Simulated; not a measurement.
The radium ion Ra4+, configuration [Hg] 6p3 6d1 (not the ground configuration). Calculated with a radial shooting solver on a logarithmic mesh with Libxc functionals: Dirac Kohn-Sham, BLYP, spin-unpolarised, spherical densities, finite nucleus; open shells are shared between the two j in proportion to 2j + 1; Fermi nuclear charge, rms radius 5.7211 fm.

Radial electron density D(r) = 4 pi r^2 rho(r):

```
   r/bohr * D(r) (the largest magnitude, 168, reaches the edge; | marks zero)
0.0009004 |    *
 0.001048 |     *
  0.00122 |       *
 0.001421 |        *
 0.001654 |          *
 0.001925 |             *
 0.002241 |                *
 0.002609 |                   *
 0.003038 |                      *
 0.003536 |                          *
 0.004117 |                             *
 0.004793 |                                 *
  0.00558 |                                    *
 0.006548 |                                       *
 0.007623 |                                         *
 0.008874 |                                           *
  0.01033 |                                           *
  0.01203 |                                          *
    0.014 |                                        *
   0.0163 |                                      *
  0.01898 |                                     *
  0.02209 |                                      *
  0.02572 |                                         *
  0.02994 |                                             *
  0.03485 |                                                  *
  0.04057 |                                                     *
  0.04723 |                                                      *
  0.05499 |                                                   *
  0.06402 |                                               *
  0.07452 |                                            *
  0.08676 |                                            *
    0.101 |                                                *
   0.1176 |                                                    *
   0.1369 |                                                   *
   0.1594 |                                            *
   0.1855 |                                   *
    0.216 |                               *
   0.2514 |                                *
   0.2927 |                                    *
   0.3407 |                                   *
   0.3967 |                             *
   0.4618 |                    *
   0.5376 |              *
   0.6259 |           *
   0.7286 |          *
    0.855 |        *
   0.9954 |      *
    1.159 |    *
    1.349 |  *
     1.57 | *
    1.828 | *
    2.128 |*
    2.478 |*
    2.885 *
    3.358 *
    3.909 *
    4.551 *
    5.298 *
    6.168 *
    7.181 *
```

D(r) has 4 maxima, at r = 0.00954, 0.0450, 0.124, 0.315 bohr, and minima at 0.0193, 0.0795, 0.223 bohr, inside which lie 2.06, 10.97, 30.05 electrons.

Run time: the calculation behind this took 0.24 s (wall time) on one thread (processor not recorded).
